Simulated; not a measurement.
Species: H₆BNO, charge 0, singlet. H6BNO (SMILES BO.N).
B3LYP-D3(BJ)/def2-TZVP minimum from the program:
```
B
O 1 1.4360
H 2 0.9586 1 112.20
H 1 1.2125 2 113.72 3 -144.64
H 1 1.2148 4 114.50 2 -137.38
N 1 1.7098 4 101.44 5 -110.57
H 6 1.0162 1 111.62 4 54.70
H 6 1.0162 7 108.88 1 -123.40
H 6 1.0165 7 108.82 8 -117.43
```

Total energies in cc-pVDZ, 20 correlated electrons, 3 frozen orbitals. Radicals and triplets start from unrestricted determinants; spin-orbit coupling is neglected. Cores are frozen in correlated methods. No relativity.

| method | program | energy (Eh) | minus CCSDT(Q) (mEh) |
|---|---|---|---|
| HF | unnamed code | -157.53835 | 526.38 |
| MP2 | unnamed code | -158.01658 | 48.14 |
| CCSD | unnamed code | -158.05163 | 13.09 |
| CCSD(T) | unnamed code | -158.06305 | 1.67 |
| CCSDT(Q) | unnamed code | -158.06472 | 0.00 |

Rough core times of the program's runs on a shared machine: CCSD(T) under 20 s, CCSDT(Q) 10 min.
